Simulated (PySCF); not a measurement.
O₂Ti, charge +1, doublet, at a GFN2-xTB geometry (such geometries of metal compounds can be far from the true shape) (the multiplicity is a formal guess).

Input for PySCF:
```python
from pyscf import gto, scf, dft, solvent

mol = gto.M(
    atom='''
Ti    0.29005829   -0.23640645    0.29063945
O     0.52329374    0.48577907   -1.18917929
O    -1.32095405    0.16433867    0.38992080
''',
    basis='def2-svp',
    charge=1,
    spin=1,
    verbose=3,
)

mf = dft.UKS(mol)
mf.xc = 'b3lyp'
mf = mf.PCM()
mf.with_solvent.method = 'IEF-PCM'
mf.with_solvent.eps = 78.3553
mf.kernel()
mf.analyze()
```

### Question
What does this run give for the nuclear repulsion energy, <S^2>, HOMO energy?

### Answer

| Item | Result |
|---|---|
| nuclear repulsion energy | 125.8321 Eh |
| <S^2> | 0.813 |
| HOMO energy | -11.11 eV |

These values belong to the state on which the SCF converged, which isn't shown to be the lowest.
